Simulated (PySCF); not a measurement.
# Relaxation of quartet EsH2

These are results of UPBE0 in PySCF with Es Stuttgart RSC 1997 with ECP60, H def2-TZVP; scalar-relativistic core potentials, no spin–orbit coupling; density-fitted integrals, not measurements. A (50,194) grid was used.

A hand-made side-on start, of C2v symmetry, held to at least that symmetry:

```xyz
3
charge 0 multiplicity 4, angstrom
Es    0.0000    0.0000   -0.0156
H     0.4200    0.0000    1.9494
H    -0.4200    0.0000    1.9494
```

(1) What does it relax to?

(2) How much energy is released, and in how many steps?

Answers

(1) It ends at C2v with H–H 0.746 Å. The molecule has come apart into Es + H₂. No frequency check is given, so it may be a saddle point.

(2) 150.3 kJ/mol in 12 steps.

Other spin states or occupations of the open shell can lie lower. The pruned grid is coarse for the open f shell: energies are uncertain by about 2 kJ/mol and soft modes are noisy. With an element this heavy the missing spin–orbit coupling can shift these numbers.

The PySCF run behind this (3 atoms in its input) needed 34 s on 4 threads (processor not recorded).
